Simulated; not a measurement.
The polonium ion Po70+, 14 electrons, occupied as [Ne] 3s2 3p2.

All-electron calculation, scalar-relativistic Kohn-Sham, PBEsol, spin-polarised, spherical densities, finite nucleus; open shells are filled with parallel spins first (spin-orbit coupling, left out, can overturn this in heavy ions); Fermi nuclear charge, rms radius 5.5628 fm. Program: a radial shooting solver on a logarithmic mesh with Libxc functionals.

Energy parts (hartree):
| part | energy |
|---|---|
| total | -16026.6363 |
| kinetic | 18920.2656 |
| electron-nucleus | -36065.1990 |
| Hartree | 1296.1606 |
| exchange-correlation | -177.8636 |

Orbitals (lengths in bohr, moments of r in powers of bohr; r(90%) holds 90 % of the orbital's charge):
orbital  occ.  eigenvalue (hartree)  r(90%)       <r^4>  <1/r>
1s up       1             -3654.674  0.0285   3.130e-07  105.2
1s down     1             -3654.325  0.0285   3.130e-07  105.2
2s up       1             -838.4443   0.100  0.00004236  25.01
2s down     1             -838.1746   0.100  0.00004228  25.02
2p up       3             -749.2810  0.0958  0.00003499  21.78
2p down     3             -748.9184  0.0958  0.00003493  21.78
3s up       1             -339.4833   0.228    0.001145  10.05
3s down     1             -338.3033   0.228    0.001149  10.05
3p up       2             -313.5008   0.231    0.001185  9.122
3p down     0             -312.3308   0.231    0.001190  9.118

The highest occupied level is 3p up at -8530.8 eV. The electron density at the nucleus is 3.482e+06 e/bohr^3 (large components only). The spin density at the nucleus is -151.2 e/bohr^3 (1s -205.9, 2s -5.7, 3s 60.4). The density falls to 0.001 e/bohr^3 at r = 0.48 bohr. Summed over all electrons, <r^2> = 0.1478 bohr^2, which gives a Langevin (diamagnetic) susceptibility term of -0.117 x 10^-6 cm^3/mol. For comparison, the ionisation energy in NIST's Atomic Spectra Database is 9050 eV (theoretical). In exact Kohn-Sham theory the highest level is minus the ionisation energy; the functional's error, spin-orbit coupling or QED terms that a run lacks, the filling of open shells and the uncertainty of a tabulated value can all part the two.

Run time: the run behind this took 0.11 s of wall time on one thread (processor not recorded).
